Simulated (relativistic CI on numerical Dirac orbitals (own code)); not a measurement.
Radial Dirac CI calculation of Fe2+.

Command:

```sh
python run_levels.py task.json out
```

Input:

```
atom Fe  Z=26  charge=2  electrons=24
nucleus A=56  rms_radius_fm=3.7377
hamiltonian dirac-coulomb  breit=on  qed=on  c_scale=1
orbitals kli  potential=per-configuration
slater_scale 1
correlation none
mixing on
grid step=0.0125 r_max=49.7
scf mixing=0.9 start=green max_iterations=150 tolerance=2e-08 node_fill=0.05
configurations
  [Ar] 3d6
  [Ar] 3d5 4s
  [Ar] 3d5 4p
end
```

Output:

```
SCF 1: [Ar] 3d6
 iter      energy (Ha)   residual   last orbital (Ha)
    1     -1263.350550   1.62e+00     -2.96008
    2     -1262.510391   1.42e+00     -0.68183
    3     -1270.427954   3.02e-01     -1.68760
    4     -1270.524865   1.75e-01     -1.48005
    5     -1270.581584   5.30e-03     -1.24979
    6     -1270.582090   1.47e-03     -1.24980
    7     -1270.582120   8.81e-04     -1.25429
    8     -1270.582087   1.27e-04     -1.25288
    9     -1270.582092   1.57e-06     -1.25303
   10     -1270.582092   7.69e-08     -1.25304
   11     -1270.582092   3.40e-10     -1.25304
SCF 2: [Ar] 3d5 4s
 iter      energy (Ha)   residual   last orbital (Ha)
    1     -1264.689128   1.52e+00     -1.36918
    2     -1264.502634   1.20e+00     -0.85369
    3     -1270.271814   2.68e-01     -1.10752
    4     -1270.319521   1.61e-01     -1.02723
    5     -1270.352593   7.43e-03     -0.94782
    6     -1270.352128   5.79e-03     -0.93548
    7     -1270.352407   7.62e-04     -0.94059
    8     -1270.352381   1.25e-04     -0.94018
    9     -1270.352376   4.55e-06     -0.94009
   10     -1270.352376   2.03e-07     -0.94009
   11     -1270.352376   8.17e-10     -0.94009
SCF 3: [Ar] 3d5 4p
 iter      energy (Ha)   residual   last orbital (Ha)
    1     -1264.499014   1.52e+00     -1.04600
    2     -1264.353010   1.19e+00     -0.65417
    3     -1270.048721   2.58e-01     -0.82649
    4     -1270.099833   1.47e-01     -0.76827
    5     -1270.129509   5.62e-03     -0.71744
    6     -1270.129225   3.07e-03     -0.71118
    7     -1270.129362   3.72e-04     -0.71299
    8     -1270.129349   6.42e-06     -0.71283
    9     -1270.129348   6.37e-07     -0.71283
   10     -1270.129348   9.14e-08     -0.71283
   11     -1270.129348   3.14e-09     -0.71283
orbital energies (Ha): 2s -31.0877  2p1/2 -26.9406  2p3/2 -26.4823  3s -4.4569  3p1/2 -3.2435  3p3/2 -3.1882  3d3/2 -1.2588  3d5/2 -1.2530
configuration averages (Ha): Dirac-Coulomb, Breit, QED
  3d6                          -1270.582092    0.467101    0.312711
  3d5 4s                       -1270.352376    0.467721    0.313016
  3d5 4p                       -1270.129348    0.467673    0.312793
levels: no., configuration, term, J, E (cm-1), weight
   1 3d6                    5D   4                0.0  1.00
   2 3d6                    5D   3              418.4  1.00
   3 3d6                    5D   2              713.9  1.00
   4 3d6                    5D   1              904.1  1.00
   5 3d6                    5D   0              997.5  1.00
   6 3d5 4s                 7S   3            18297.6  1.00
   7 3d6                    3H   6            22156.6  1.00
   8 3d6                    3H   5            22406.1  0.99
   9 3d6                    3H   4            22596.1  0.99
  10 3d6                    3P   2            24400.9  1.00
  11 3d6                    3F   4            25490.4  0.96
  12 3d6                    3P   1            25620.5  1.00
  13 3d6                    3F   3            25725.0  0.98
  14 3d6                    3F   2            25890.7  1.00
lowest total energy -1269.958790 Ha
end: converged
```

Against the reference input this run has: SCF mixing 0.9. The reference run ends at -1269.958790 Ha with Breit and QED terms. The change (SCF mixing 0.9) leaves the energy and the levels as they were.

With so few configurations and no correlation, terms lie too far apart (by 10 to 50 % or more near neutrality), their order can be wrong, and levels of other configurations are missing. Terms and fine structure of an open d or f shell near neutrality can be off by tens of per cent either way.
